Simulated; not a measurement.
The numbers below are computed, except where a source is named.
Species: the neodymium ion Nd36+. Configuration: [Ar] 3d6.

Level of theory: Dirac Kohn-Sham, PBE, spin-unpolarised, spherical densities, point nucleus; open shells are shared between the two j in proportion to 2j + 1 (a radial shooting solver on a logarithmic mesh with Libxc functionals).

Energy parts (hartree):
part                       energy
total                  -8731.1991
kinetic                 9475.3859
electron-nucleus      -19731.2671
Hartree                 1688.3026
exchange-correlation    -163.6204

Orbitals (lengths in bohr, moments of r in powers of bohr; r(max) is where P^2 peaks; r(90%) holds 90 % of the orbital's charge):
| orbital | occ. | eigenvalue (hartree) | <r^4> | r(90%) | r(max) |
|---|---|---|---|---|---|
| 1s1/2 | 2 | -1656.672 | 1.525e-06 | 0.0426 | 0.01509 |
| 2s1/2 | 2 | -319.1317 | 0.0002416 | 0.155 | 0.08546 |
| 2p1/2 | 2 | -305.6848 | 0.0001507 | 0.138 | 0.06493 |
| 2p3/2 | 4 | -286.3943 | 0.0001902 | 0.146 | 0.07033 |
| 3s1/2 | 2 | -110.6724 | 0.008111 | 0.372 | 0.2376 |
| 3p1/2 | 2 | -105.2020 | 0.007223 | 0.362 | 0.2238 |
| 3p3/2 | 4 | -100.8976 | 0.008463 | 0.377 | 0.2345 |
| 3d3/2 | 2.4 | -91.97328 | 0.005680 | 0.343 | 0.1849 |
| 3d5/2 | 3.6 | -90.99558 | 0.005962 | 0.347 | 0.1878 |

The highest occupied level is 3d5/2 at -2476.1 eV. The density falls to 0.001 e/bohr^3 at r = 0.79 bohr. For comparison, the ionisation energy in NIST's Atomic Spectra Database is 2525 eV (theoretical). In exact Kohn-Sham theory the highest level is minus the ionisation energy, but local and semilocal functionals leave it too shallow, through self-interaction and a potential that decays too fast; potentials with the right tail come closer. Summed over all electrons, <r^2> = 1.015 bohr^2, which gives a Langevin (diamagnetic) susceptibility term of -0.804 x 10^-6 cm^3/mol.

Beside tabulated values, note that spin-unpolarised runs miss the spin-polarisation part of the exchange energy of open shells.

Run time: the run behind this took 0.07 s of wall time on one thread (processor not recorded).
